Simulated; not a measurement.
B, 5 electrons, occupied as [He] 2s2 2p1 (the NIST ground configuration). Method: scalar-relativistic Kohn-Sham, exchange-only PBE, spin-polarised, spherical densities, finite nucleus; open shells are filled with parallel spins first; Fermi nuclear charge, rms radius 2.406 fm; computed with a radial shooting solver on a logarithmic mesh with Libxc functionals.

Unscreened Slater integrals over Kohn-Sham orbitals (cm^-1). They are taken over the spin-up orbitals.

\begin{tabular}{lr}
integral & value \\ \hline
F0(2p,2p) & 88509 \\
F2(2p,2p) & 39192 \\
F0(2p,2s) & 94957 \\
G1(2p,2s) & 57945 \\
F0(2p,1s) & 129880 \\
G1(2p,1s) & 10287 \\
F0(2s,2s) & 102740 \\
F0(2s,1s) & 145990 \\
G0(2s,1s) & 9929.5 \\
F0(1s,1s) & 628780 \\
\end{tabular}

Derived for the open shells (J is the average intra-shell exchange parameter used in DFT+U). 2p: J = F2/5 = 7838 cm^-1.

Run time: the run behind this took 0.14 s of wall time on one thread of Arm Neoverse V2. The host was shared with other jobs, which can slow a run.
